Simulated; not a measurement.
All-electron atom: Bk XXXI in [Kr] 4d10 4f14 5s2 5p5.

Method: scalar-relativistic Kohn-Sham, PBE, spin-polarised, spherical densities, finite nucleus; open shells are filled with parallel spins first (spin-orbit coupling, left out, can overturn this in heavy ions); Fermi nuclear charge, rms radius 5.82 fm (estimated from 0.836 A^(1/3) + 0.57 fm); computed with a radial shooting solver on a logarithmic mesh with Libxc functionals.

Energy parts (hartree):
| part | energy |
|---|---|
| total | -31664.7663 |
| kinetic | 38155.5819 |
| electron-nucleus | -78802.9010 |
| Hartree | 9467.6667 |
| exchange-correlation | -485.1139 |

Orbitals (lengths in bohr, moments of r in powers of bohr; <r^-3> diverges for s and p1/2; r(max) is where P^2 peaks):
| orbital | occ. | eigenvalue (hartree) | <r^-3> | r(max) |
|---|---|---|---|---|
| 1s up | 1 | -4885.128 | - | 0.007360 |
| 1s down | 1 | -4885.114 | - | 0.007360 |
| 2s up | 1 | -958.2995 | - | 0.04444 |
| 2s down | 1 | -958.2922 | - | 0.04444 |
| 2p up | 3 | -786.8279 | 59710 | 0.03857 |
| 2p down | 3 | -786.8169 | 59710 | 0.03857 |
| 3s up | 1 | -269.1721 | - | 0.1261 |
| 3s down | 1 | -269.1633 | - | 0.1261 |
| 3p up | 3 | -222.1060 | 14830 | 0.1302 |
| 3p down | 3 | -222.0964 | 14830 | 0.1302 |
| 3d up | 5 | -184.5768 | 1568 | 0.1067 |
| 3d down | 5 | -184.5674 | 1568 | 0.1067 |
| 4s up | 1 | -92.81244 | - | 0.2793 |
| 4s down | 1 | -92.79763 | - | 0.2793 |
| 4p up | 3 | -77.33082 | 4083 | 0.3006 |
| 4p down | 3 | -77.31515 | 4083 | 0.3006 |
| 4d up | 5 | -62.94980 | 401.2 | 0.3023 |
| 4d down | 5 | -62.93212 | 401.3 | 0.3023 |
| 4f up | 7 | -48.23783 | 93.29 | 0.2582 |
| 4f down | 7 | -48.21941 | 93.37 | 0.2582 |
| 5s up | 1 | -42.30596 | - | 0.5564 |
| 5s down | 1 | -42.22276 | - | 0.5560 |
| 5p up | 3 | -36.75338 | 1280 | 0.6091 |
| 5p down | 2 | -36.66476 | 1281 | 0.6088 |

The highest occupied level is 5p down at -997.70 eV. The density falls to 0.001 e/bohr^3 at r = 1.40 bohr. Spin moment in Bohr magnetons: 1. Summed over all electrons, <r^2> = 6.913 bohr^2, which gives a Langevin (diamagnetic) susceptibility term of -5.47 x 10^-6 cm^3/mol. The electron density at the nucleus is 1.055e+07 e/bohr^3 (large components only). For comparison, the ionisation energy in NIST's Atomic Spectra Database is 1000 eV (theoretical). In exact Kohn-Sham theory the highest level is minus the ionisation energy, but local and semilocal functionals leave it too shallow, through self-interaction and a potential that decays too fast; potentials with the right tail come closer.

The calculation behind this needed 0.23 s of wall time on one thread (processor not recorded).
